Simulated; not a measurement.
A set of 12 reactions (hydrolysis), with CCSD(T)/CBS values in kJ/mol:

```tsv
reaction	ΔE
`O[Si](F)(Cl)O[SiH3]` + H₂O → `O[Si](O)(F)O[SiH3]` + HCl	-15.6
`ClB[SiH]1C[SiH2]1` + H₂O → `OB[SiH]1C[SiH2]1` + HCl	-31.9
`[F][Ti]([F])([SH])[Cl]` + H₂O → `[OH][Ti]([F])([F])[SH]` + HCl	21.6
`CB(S)C[SiH3]` + H₂O → `CB(O)S` + `C[SiH3]`	-101.2
`[CH3][Sn-]1[O]C(C(F)(F)F)=CC(C(F)(F)F)=[O+]1` + H₂O → `[OH][Sn-]1[O]C(C(F)(F)F)=CC(C(F)(F)F)=[O+]1` + CH₄	-93.9
`N/C([SiH3])=C\O` + H₂O → `N/C(O)=C\O` + SiH₄	78.5
`O=CCCBr` + H₂O → `O=CCO` + `CBr`	47.2
`[CH3][SnH]([NH2])[F]` + H₂O → `[CH3][SnH]([OH])[F]` + NH₃	-26.5
`B[SiH2][CH2][GeH3]` + H₂O → `O[SiH2][CH2][GeH3]` + BH₃	-108.5
`C[O][SnH]([F])[Cl]` + H₂O → `C[O][SnH]([OH])[Cl]` + H–F	31.2
`C[Si](F)(S)Cl` + H₂O → `C[Si](O)(S)Cl` + H–F	34.0
`C[CH2][AlH][SeH]` + H₂O → `C[CH2][AlH][OH]` + H₂Se	-4.7
```

Gas-phase electronic energies from the program, PBE0-D4/def2-TZVP geometries. CCSD(T)/CBS adds triple-zeta CCSD(T) − MP2 to the extrapolated MP2 energy (def2 sets, frozen cores). This one scheme is used for every species. Double bonds are as drawn, so ΔE can hold a change between cis and trans. Functionals use def2-TZVPP. B3LYP here is the variant with VWN-RPA as its local correlation; programs differ in this. def2 core potentials past Kr. For Br, Ge, Se, Sn, Ti outer-core shells are correlated without core-valence functions, which leaves a few kJ/mol of doubt a bond. Scalar relativity is left out up to krypton. One conformer a species, not always the lowest.

**Question.** Give the mean, mean absolute and largest difference (level minus CCSD(T)/CBS, kJ/mol) for: PBE0-D4, B3LYP-D4, ωB97X-V, ωB97M-V, B2PLYP, PBE, r2SCAN, B3LYP, HF/def2-TZVPP, SCS-MP2/def2-TZVPP, MP2/def2-QZVPP, HF/CBS(def2), MP2/CBS(def2), CCSD/CBS(def2). (An estimate is asked.)

**Answer.** Computed: 
| level | mean | mean absolute | largest |
| --- | --- | --- | --- |
| PBE0-D4 | -0.2 | 4.0 | -11.7 |
| B3LYP-D4 | -5.4 | 6.4 | -13.6 |
| ωB97X-V | -5.7 | 7.0 | -14.6 |
| ωB97M-V | -4.6 | 5.5 | -11.0 |
| B2PLYP | -6.8 | 7.9 | -14.3 |
| PBE | -2.8 | 7.5 | -19.5 |
| r2SCAN | -4.8 | 6.3 | -15.7 |
| B3LYP | -9.2 | 11.4 | -21.8 |
| HF/def2-TZVPP | -12.6 | 15.2 | -27.5 |
| SCS-MP2/def2-TZVPP | -4.6 | 4.6 | -13.2 |
| MP2/def2-QZVPP | 1.0 | 3.5 | -9.5 |
| HF/CBS(def2) | -12.4 | 15.7 | -27.2 |
| MP2/CBS(def2) | 2.3 | 4.8 | 9.5 |
| CCSD/CBS(def2) | -1.5 | 2.0 | -5.3 |

The largest T1 diagnostic in the set is 0.025, for `[F][Ti]([F])([SH])[Cl]` (customary mark 0.02).

CCSD(T)/CBS is a level of theory with its own doubt, and the functionals carry their triple-zeta basis error, so these figures describe this set and don't rank the functionals.

Wall times of runs on species here (2 to 19 atoms): PBE0-D4/def2-TZVPP single point (34 runs), 0.15 to 11 s each on 2 to 11 threads, plus one NVIDIA H100 GPU for 3 of the runs; CCSD(T)/def2-QZVPP single point (9 runs), 0.75 to 15 s each on 2 threads, plus one NVIDIA H100 GPU for one of the runs; MP2/def2-QZVPP single point (24 runs), 2.7 to 55 s each on 2 to 11 threads, plus one NVIDIA H100 GPU for 4 of the runs; PBE0-D4/def2-TZVP vibrational analysis (22 runs), 0.8 s to 4.9 min each on 2 to 4 threads. They ran on various AMD EPYC, Arm Neoverse and Intel Xeon processors (where recorded). Some hosts and some GPUs were shared with other jobs. The program was a development build.
